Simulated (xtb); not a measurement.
C6H5Cl, charge +2, triplet, geometry from GFN2-xTB of the parent state (a state made from the parent by changing its charge; the spin is typed, not shown lowest); xtb with GFN0-xTB.

Here is a job for xtb.
```
$ xtb mol.xyz --gfn 0 --chrg 2 --uhf 2 --json

# file mol.xyz
12

Cl     1.83420093     0.13297747     0.85980151
C      0.69519421     0.06386758    -0.51905163
C     -0.15472342     1.24542738    -0.54799587
C     -1.46579958     1.11262529    -0.20666758
C     -2.03896329    -0.16252941    -0.03304804
C     -1.27092044    -1.32427420    -0.24550767
C      0.04373298    -1.23620462    -0.58754892
H      0.28836736     2.20789803    -0.74877237
H     -2.09914331     1.98670807    -0.14628794
H     -3.09818260    -0.25014280     0.14937375
H     -1.75718645    -2.28934981    -0.21444114
H      0.63360642    -2.10920265    -0.81757972
```

Output, abridged:

```
   ID    Z sym.   atoms
    1   17 Cl     1
    2    6 C      2-7
    3    1 H      8-12

           -------------------------------------------------
          |                Calculation Setup                |
           -------------------------------------------------

           -------------------------------------------------
          |                 G F N 0 - x T B                 |
           -------------------------------------------------

          ...................................................
          :                      SETUP                      :
          :.................................................:
          :  # basis functions                  44          :
          :  # atomic orbitals                  43          :
          :  # shells                           25          :
          :  # electrons                        34          :
          :  electronic temp.          300.0000000     K    :
          :  accuracy                    1.0000000          :
          :  -> integral cutoff          0.2500000E+02      :
          :  -> integral neglect         0.1000000E-07      :
          ...................................................

         :::::::::::::::::::::::::::::::::::::::::::::::::::::
         ::                     SUMMARY                     ::
         :::::::::::::::::::::::::::::::::::::::::::::::::::::
         :: total energy             -15.864809908038 Eh    ::
         :: gradient norm              0.113750214160 Eh/a0 ::
         :: HOMO-LUMO gap              1.832344790493 eV    ::
         ::.................................................::
         :: H0 energy                -19.117500258008 Eh    ::
         :: repulsion energy           0.282103179410 Eh    ::
         :: electrostat energy         2.974217547439 Eh    ::
         :: -> Gsolv                   0.000000000000 Eh    ::
         ::    -> Gsasa                0.000000000000 Eh    ::
         ::    -> Gshift               0.000000000000 Eh    ::
         :: dispersion energy         -0.003630376879 Eh    ::
         :: short-range corr.          0.000000000000 Eh    ::
         :: add. restraining           0.000000000000 Eh    ::
         :: total charge               2.000000000000 e     ::
         :::::::::::::::::::::::::::::::::::::::::::::::::::::

           -------------------------------------------------
          |                Property Printout                |
[...]
     5   6 C        2.916     0.016    29.144     8.825
     6   6 C        2.907     0.015    29.171     8.828
     7   6 C        2.950    -0.055    30.927     9.093
     8   1 H        0.926     0.327     0.635     1.246
     9   1 H        0.926     0.313     0.671     1.281
    10   1 H        0.926     0.309     0.683     1.292
    11   1 H        0.926     0.313     0.671     1.281
    12   1 H        0.926     0.327     0.635     1.246

 Mol. C6AA /au·bohr⁶  :       2096.361052
 Mol. C8AA /au·bohr⁸  :      61958.056714
 Mol. α(0) /au        :         73.554310

Wiberg/Mayer (AO) data.
largest (>0.10) Wiberg bond orders for each atom

 ---------------------------------------------------------------------------
     #   Z sym  total        # sym  WBO       # sym  WBO       # sym  WBO
 ---------------------------------------------------------------------------
     1  17 Cl   1.815 --     2 C    1.175     3 C    0.180     7 C    0.180
                             4 C    0.108     6 C    0.108
     2   6 C    3.746 --     3 C    1.198     7 C    1.198     1 Cl   1.175
     3   6 C    3.815 --     4 C    1.341     2 C    1.198     8 H    0.967
                             1 Cl   0.180
     4   6 C    3.908 --     5 C    1.344     3 C    1.341     9 H    0.966
                             1 Cl   0.108
     5   6 C    3.923 --     6 C    1.344     4 C    1.344    10 H    0.974
     6   6 C    3.908 --     5 C    1.344     7 C    1.341    11 H    0.966
                             1 Cl   0.108
     7   6 C    3.815 --     6 C    1.341     2 C    1.198    12 H    0.967
                             1 Cl   0.180
     8   1 H    0.987 --     3 C    0.967
     9   1 H    0.984 --     4 C    0.966
    10   1 H    0.985 --     5 C    0.974
    11   1 H    0.984 --     6 C    0.966
    12   1 H    0.987 --     7 C    0.967
 ---------------------------------------------------------------------------

Topologies differ in total number of bonds
Writing topology from bond orders to xtbtopo.mol

 dipole moment from electron density (au)
     X       Y       Z
   0.1553   0.0204  -0.4997  total (Debye):    1.331

           -------------------------------------------------
          | TOTAL ENERGY              -15.864809908038 Eh   |
          | GRADIENT NORM               0.113750214160 Eh/α |
          | HOMO-LUMO GAP               1.832344790493 eV   |
           -------------------------------------------------

normal termination of xtb
```
